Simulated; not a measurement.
Someone proposes this structure and relaxes it. Iminoborane (intended: SMILES B=N), positions of B1 and N2 exchanged.

```xyz
4

B     -0.6582    -0.0150    -0.0033
N      0.5814     0.0014     0.0255
H      1.7204     0.0185     0.0561
H     -1.6436    -0.0050    -0.0783
```
Charge 0, spin multiplicity 1.

### Question
What does the optimisation end at, by r2SCAN0/def2-TZVP, restricted?

### Answer
After 7 energy evaluations the energy has fallen by 1.07 eV and it is the intended molecule with like atoms exchanged. The end point (C∞v): minimum.

Final geometry:
```xyz
4

B     -0.5688    -0.0042    -0.0221
N      0.6586     0.0048     0.0256
H      1.6448     0.0120     0.0638
H     -1.7346    -0.0127    -0.0673
```

The atoms move little, but the exchange leaves the B–H bond much too short and the N–H bond much too long, and the drop comes from relaxing these two stiff bonds. Bonds are judged by distance (1.2 times the sum of covalent radii, 1.32 for bridging hydrogen, 1.5 where pieces are held stiffly; atoms across a flat four-ring of two O, N, S or halogen bridges, and doubly bridged s-block atoms, are not joined).
